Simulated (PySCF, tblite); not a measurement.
Isomers of C5H11O2PS, one GFN2-xTB conformer each. Single-point energies are computed at PBE0/pcSseg-1 (PySCF, gas phase, no added dispersion term), electronic only.

```csv
SMILES,GFN2-xTB relative energy (kcal/mol)
O=P1(CO)CCSCC1,0.0
COC(=O)P(C)CSC,38.6
OCP1(=S)CCOCC1,17.5
```

Conformers: `[O:1]=[P:2]1([CH2:3][OH:4])[CH2:5][CH2:6][S:7][CH2:8][CH2:9]1` with O1–P2–C3–O4 -49°, P2–C3–O4–H 47°, O1–P2–C5–C6 63°, P2–C5–C6–S7 69°, C5–C6–S7–C8 -67°, C6–S7–C8–C9 67°; `[CH3:1][O:2][C:3](=[O:4])[P:5]([CH3:6])[CH2:7][S:8][CH3:9]` with C1–O2–C3–O4 1°, O2–C3–P5–C6 -63°, C3–P5–C7–S8 167°, P5–C7–S8–C9 170°; `[OH:1][CH2:2][P:3]1(=[S:4])[CH2:5][CH2:6][O:7][CH2:8][CH2:9]1` with H–O1–C2–P3 -52°, O1–C2–P3–S4 54°, C2–P3–C5–C6 -164°, P3–C5–C6–O7 63°, C5–C6–O7–C8 -70°, C6–O7–C8–C9 70°.

Q: What does PBE0/pcSseg-1 give for the same structures?

A: 
```json
{"SMILES": "O=P1(CO)CCSCC1", "PBE0/pcSseg-1 E (Eh)": "-1086.43438", "PBE0/pcSseg-1 (kcal/mol)": "0.0", "GFN2-xTB (kcal/mol)": "0.0", "point group": "C1"}
{"SMILES": "OCP1(=S)CCOCC1", "PBE0/pcSseg-1 E (Eh)": "-1086.42950", "PBE0/pcSseg-1 (kcal/mol)": "3.1", "GFN2-xTB (kcal/mol)": "17.5", "point group": "C1"}
{"SMILES": "COC(=O)P(C)CSC", "PBE0/pcSseg-1 E (Eh)": "-1086.41199", "PBE0/pcSseg-1 (kcal/mol)": "14.1", "GFN2-xTB (kcal/mol)": "38.6", "point group": "C1"}
```

Both levels put the same isomer lowest; measured from each level's own lowest isomer, the values differ by up to 24.5 kcal/mol (COC(=O)P(C)CSC: 38.6 against 14.1). As drawn, the lowest has an O–H bond and a P=O bond, which the highest lacks; the highest has a C=O bond and a C(=O)–O unit, which the lowest lacks.

Q: Which frontier levels, dipoles and rotational constants go with these structures?

A: 
```
        SMILES  HOMO (eV, PBE0/pcSseg-1)  LUMO (eV)  dipole (D)       A, B, C (MHz)
O=P1(CO)CCSCC1                     -6.70       0.86        2.30  2407, 785.7, 713.6
OCP1(=S)CCOCC1                     -6.71       0.79        2.95  1812, 880.2, 809.4
COC(=O)P(C)CSC                     -6.41      -0.26        1.91  2840, 537.9, 479.4
```

Q: What happens when harmonic zero-point energies from GFN2-xTB frequencies are added?

A: 
```json
{"SMILES": "O=P1(CO)CCSCC1", "ZPE (kcal/mol)": "98.2", "electronic (kcal/mol)": "0.0", "with ZPE (kcal/mol)": "0.0"}
{"SMILES": "OCP1(=S)CCOCC1", "ZPE (kcal/mol)": "98.6", "electronic (kcal/mol)": "3.1", "with ZPE (kcal/mol)": "3.5"}
{"SMILES": "COC(=O)P(C)CSC", "ZPE (kcal/mol)": "95.5", "electronic (kcal/mol)": "14.1", "with ZPE (kcal/mol)": "11.3"}
```

The zero-point energies span 3.1 kcal/mol. The order is unchanged.

Q: As an exercise, what shares would exp(−E/RT) give at 1000 K from these electronic energies alone (no entropy, no degeneracies)?

A: RT = 1.987 kcal/mol: O=P1(CO)CCSCC1 82.3 %, OCP1(=S)CCOCC1 17.6 %, COC(=O)P(C)CSC 0.1 %.

Wall-clock times with 20 atoms in the input, where recorded: PBE0/pcSseg-1 NMR shielding in PySCF (3 runs), 54 s to 2.7 min each. They ran on one thread of Arm Neoverse N1 or Arm Neoverse V2 (where recorded). Each time covers all that its run computed. Some hosts were shared with other jobs, which can slow a run.
